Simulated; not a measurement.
All-electron atom: the manganese ion Mn2+ in [Ar] 3d5 (the NIST ground configuration). Calculated with a radial shooting solver on a logarithmic mesh with Libxc functionals: non-relativistic Kohn-Sham, r2SCAN, spin-unpolarised, spherical densities, point nucleus; meta-GGA in the generalised Kohn-Sham scheme.

Normalised radial functions P(r) = r R(r), r in bohr:

r             1s       2s       3s
0.005348  1.1472   0.3448   0.1290
0.006029  1.2716   0.3820   0.1429
0.006798  1.4065   0.4222   0.1579
0.007665  1.5519   0.4653   0.1740
0.008711  1.7183   0.5146   0.1924
0.009822  1.8845   0.5634   0.2106
0.01107   2.0594   0.6145   0.2297
0.01249   2.2417   0.6670   0.2492
0.01419   2.4419   0.7239   0.2704
0.016     2.6320   0.7766   0.2899
0.01804   2.8207   0.8272   0.3086
0.02034   3.0036   0.8738   0.3257
0.02293   3.1753   0.9141   0.3402
0.02607   3.3391   0.9467   0.3517
0.02939   3.4673   0.9641   0.3574
0.03314   3.5631   0.9650   0.3566
0.03736   3.6191   0.9452   0.3477
0.04246   3.6268   0.8964   0.3274
0.04788   3.5788   0.8202   0.2965
0.05398   3.4730   0.7107   0.2526
0.06086   3.3076   0.5647   0.1947
0.06862   3.0843   0.3808   0.1221
0.07799   2.7887   0.1431   0.0291
0.08794   2.4681  -0.1154  -0.0711
0.09915   2.1195  -0.4019  -0.1805
0.1118    1.7599  -0.7059  -0.2941
0.1271    1.3846  -1.0339  -0.4119
0.1433    1.0590  -1.3269  -0.5100
0.1615    0.7726  -1.5865  -0.5859
0.1821    0.5343  -1.7933  -0.6286
0.2053    0.3479  -1.9303  -0.6280
0.2334    0.2043  -1.9854  -0.5703
0.2631    0.1147  -1.9460  -0.4578
0.2967    0.0591  -1.8219  -0.2898
0.3345    0.0277  -1.6263  -0.0733
0.3802    0.0109  -1.3624   0.1962
0.4286    0.0040  -1.0910   0.4641
0.4833    0.0013  -0.8238   0.7211
0.5449    0.0004  -0.5847   0.9420
0.6144    0.0001  -0.3890   1.1044
0.6983    0.0000  -0.2322   1.1950
0.7873    0.0000  -0.1313   1.1968
0.8877    0.0000  -0.0677   1.1249
1.001     0.0000  -0.0315   0.9956
1.138     0.0000  -0.0124   0.8185
1.283     0.0000  -0.0045   0.6399
1.446     0.0000  -0.0014   0.4696
1.63      0.0000  -0.0004   0.3219
1.838     0.0000  -0.0001   0.2049
2.089     0.0000  0.0000   0.1157
2.356     0.0000  0.0000   0.0617
2.656     0.0000  0.0000   0.0298
2.995     0.0000  0.0000   0.0129
3.404     0.0000  0.0000   0.0046
3.838     0.0000  0.0000   0.0015
4.327     0.0000  0.0000   0.0004

1s: eigenvalue -6414.8 eV, 0 radial nodes, <r> = 0.0616 bohr, 90 % of the charge inside 0.110 bohr. 2s: eigenvalue -758.91 eV, 1 radial node at r = 0.0835 bohr, <r> = 0.282 bohr, 90 % of the charge inside 0.436 bohr. 3s: eigenvalue -104.84 eV, 2 radial nodes at r = 0.0809, 0.347 bohr, <r> = 0.860 bohr, 90 % of the charge inside 1.29 bohr.

The run behind this took 0.1 s (wall time) on one thread of Arm Neoverse N1. The host was shared with other jobs.
